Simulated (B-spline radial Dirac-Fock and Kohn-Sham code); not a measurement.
# Photoabsorption cross section of Sg by shell

System: atomic seaborgium, configuration [Rn] 5f14 6d4 7s2 (predicted ground configuration).

Model: the independent-particle Dirac-Slater model, thresholds from Dirac-Fock. Program: a radial atomic solver.

Computed thresholds (eV): K 164741.9, L1 32824.5, L2 31792.2, L3 23923.1, M1 8734.1, M2 8257.6, M3 6365.7, M4 5641.5, M5 5299.9, N1 2451.1, N2 2225.5, N3 1694.7, N4 1345.2, N5 1254.6, N6 793.6, N7 768.3, O1 607.9, O2 510.0, O3 367.9, O4 224.0, O5 202.9, O6 36.54, O7 32.93, P1 100.7, P2 66.79, P3 40.82, P4 6.96, P5 5.86, Q1 8.15.

| photon energy (eV) | total (b) | K (%) | L (%) | M (%) | N (%) | O (%) | P (%) | Q (%) |
| --- | --- | --- | --- | --- | --- | --- | --- | --- |
| 27.6 | 1.436e+07 | – | – | – | – | – | 97.1 | 2.9 |
| 28 | 1.390e+07 | – | – | – | – | – | 97.2 | 2.8 |
| 144 | 2.005e+07 | – | – | – | – | 95.7 | 4.3 | 0.1 |
| 187 | 5.867e+06 | – | – | – | – | 92.6 | 7.3 | 0.1 |
| 325 | 676100 | – | – | – | – | 79.2 | 20.4 | 0.4 |
| 350 | 678100 | – | – | – | – | 81.6 | 18.0 | 0.4 |
| 683 | 1.018e+06 | – | – | – | – | 95.2 | 4.7 | 0.1 |
| 1030 | 3.725e+06 | – | – | – | 82.5 | 16.7 | 0.8 | 0.0 |
| 2050 | 1.237e+06 | – | – | – | 83.2 | 15.9 | 0.8 | 0.0 |
| 2370 | 912900 | – | – | – | 82.8 | 16.3 | 0.9 | 0.0 |
| 3590 | 366100 | – | – | – | 81.8 | 17.0 | 1.1 | 0.0 |
| 3830 | 315000 | – | – | – | 81.6 | 17.2 | 1.2 | 0.0 |
| 5660 | 339400 | – | – | 63.1 | 29.7 | 6.7 | 0.5 | 0.0 |
| 6080 | 317500 | – | – | 66.7 | 26.7 | 6.1 | 0.5 | 0.0 |
| 6170 | 305500 | – | – | 66.6 | 26.7 | 6.1 | 0.5 | 0.0 |
| 7380 | 226900 | – | – | 70.9 | 23.2 | 5.4 | 0.5 | 0.0 |
| 7930 | 188400 | – | – | 70.7 | 23.3 | 5.5 | 0.5 | 0.0 |
| 18000 | 26470 | – | – | 73.0 | 20.9 | 5.4 | 0.7 | 0.0 |
| 26800 | 21350 | – | 55.2 | 32.6 | 9.3 | 2.5 | 0.4 | 0.0 |
| 35800 | 16740 | – | 72.9 | 19.7 | 5.6 | 1.5 | 0.2 | 0.0 |
| 55000 | 5680 | – | 73.8 | 19.0 | 5.4 | 1.5 | 0.2 | 0.0 |
| 68800 | 3195 | – | 74.1 | 18.8 | 5.4 | 1.5 | 0.3 | 0.0 |
| 79400 | 2203 | – | 74.2 | 18.7 | 5.3 | 1.5 | 0.3 | 0.0 |
| 79700 | 2182 | – | 74.2 | 18.7 | 5.3 | 1.5 | 0.3 | 0.0 |

Run: 16 s of CPU time on 1 thread of Neoverse-N1 (shared host), peak memory 0.56 GiB.
